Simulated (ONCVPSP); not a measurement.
## Ac: excitation energies, all-electron against ONCV

* Element: Ac (Z = 89)
* Generator: ONCVPSP 4.0.1
* Type: optimised norm-conserving Vanderbilt (ONCV)
* Functional: LDA (Perdew-Wang 92)
* Relativity: scalar-relativistic
* Frozen core: [Xe] 4f14 5d10
* Valence charge: 11
* Reference configuration: 6s2 6p6 6d1 7s2
* Partial waves: 6s+7s: rc 2.10 bohr, ncon 4, nbas 9, qcut 4.6 1/bohr, 2 projectors; 6p: rc 3.30 bohr, ncon 4, nbas 9, qcut 5.1 1/bohr, 2 projectors, debl 1.7 Ha; 6d: rc 4.00 bohr, ncon 3, nbas 8, qcut 3.4 1/bohr, 2 projectors, debl 0.8 Ha; f scattering state at 0.02 Ha: rc 3.55 bohr, ncon 3, nbas 8, qcut 3.6 1/bohr, 2 projectors, debl 3.8 Ha
* Local potential: polynomial inside 1.70 bohr (lpopt 3, dvloc0 3 Ha)
* Core correction: Teter function, fcfact 5.75, rcfact 1.6

In the f channel the program set the typed energies aside and used -0.004, 3.796 Ha.

Energies are relative to the spin-unpolarised reference configuration 6s2 6p6 6d1 7s2; without spin polarisation the order of configurations can differ from experiment. Not all tests gave a result: 1 of 4 tests not solved or not reliable.

```json
{"valence configuration": "6s2 6p6 6d1 7s1", "charge": "+1", "ΔE all-electron (eV)": "6.453", "error AE − PS (meV)": "-2.8"}
{"valence configuration": "6s2 6p6 6d1 7s0", "charge": "+2", "ΔE all-electron (eV)": "17.975", "error AE − PS (meV)": "-12"}
{"valence configuration": "6s2 6p6 6d2 7s0", "charge": "+1", "ΔE all-electron (eV)": "7.823", "error AE − PS (meV)": "-18"}
```

Levels in the configuration 6s2 6p6 6d2 7s0:

```tsv
level	all-electron (eV)	pseudo (eV)
6s	-45.514	-45.568
6p	-24.993	-25.012
6d	-6.929	-6.924
```

Note: no bound ghost flagged; GHOST(+) flagged for s at 116.4 eV.

Timing: the ONCVPSP run behind this took 4.7 s of wall time on one thread (processor not recorded).
